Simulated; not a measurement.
Reactions of CH$_{7}$NOSi$_{2}$ (`C=N[SiH2]O[SiH3]`).

Program: an electronic-structure code. Geometries: PBE0-D4/def2-TZVP. ΔE: electronic, gas phase. CCSD(T)/CBS is the MP2 limit (def2-TZVPP, def2-QZVPP) plus CCSD(T) − MP2 in def2-TZVPP, frozen cores. This one scheme is used for every species. DFT in def2-TZVPP. For Ge outer-core shells are correlated without core-valence functions, which leaves a few kJ/mol of doubt a bond. Scalar relativity is left out up to krypton. One conformer a species, not always the lowest.

| reaction | r2SCAN-D4 (kJ/mol) | ωB97X-V (kJ/mol) | MP2/CBS(def2) (kJ/mol) | HF/CBS(def2) (kJ/mol) | CCSD(T)/CBS(def2) (kJ/mol) |
| --- | --- | --- | --- | --- | --- |
| `C=N[SiH2]O[SiH3]` + `C=C` → `C=C[SiH2]O[SiH3]` + `C=N` | 47 | 46 | 48 | 56 | 45 |
| `C=N[SiH2]O[SiH3]` + `[NH2][Al]([SH])[SH]` → `C=N[SiH2]S` + `[NH2][Al]([SH])[O][SiH3]` | 10 | 12 | 11 | 17 | 12 |
| `C=N[SiH2]O[SiH3]` + `[Cl][Ge][Cl]` → `C=N[SiH2]Cl` + `[SiH3][O][Ge][Cl]` | 26 | 23 | 22 | 40 | 25 |
| `C=N[SiH2]O[SiH3]` → `N[C@H]1O[Si@@H]1[SiH3]` | 245 | 256 | 274 | 344 | 270 |
| `C=N[SiH2]O[SiH3]` + H–F → `F[SiH2]O[SiH3]` + `C=N` | -103 | -104 | -97 | -121 | -101 |
| `C=N[SiH2]O[SiH3]` + `O[SiH3]` → `[SiH3]O[SiH2]O[SiH3]` + `C=N` | -75 | -77 | -77 | -90 | -80 |
| `C=N[SiH2]O[SiH3]` + `N[SiH3]` → `[SiH3]N[SiH2]O[SiH3]` + `C=N` | -24 | -26 | -26 | -21 | -29 |
| `C=N[SiH2]O[SiH3]` + `[AlH2][NH][SiH2][GeH3]` → `[AlH2][NH][SiH2]O[SiH3]` + `C=N[SiH2][GeH3]` | -5 | -4 | -5 | -5 | -5 |
| `C=N[SiH2]O[SiH3]` → `C=N` + `[SiH]O[SiH3]` | 263 | 254 | 266 | 247 | 246 |
| `C=N[SiH2]O[SiH3]` + H–F → `C=N[SiH2]F` + `O[SiH3]` | -29 | -28 | -20 | -30 | -21 |

Largest T1 diagnostic: 0.015, for `N[C@H]1O[Si@@H]1[SiH3]`.

Wall times of runs on species here (2 to 14 atoms): PBE0-D4/def2-TZVPP single point (22 runs), 0.15 to 6 s each on 2 to 4 threads, plus one NVIDIA H100 GPU for one of the runs; PBE0-D4/def2-TZVP vibrational analysis (20 runs), 1.2 s to 4.2 min each on 2 to 4 threads. They ran on various AMD EPYC, Arm Neoverse and Intel Xeon processors (where recorded). Some hosts and some GPUs were shared, and the program was a development build.
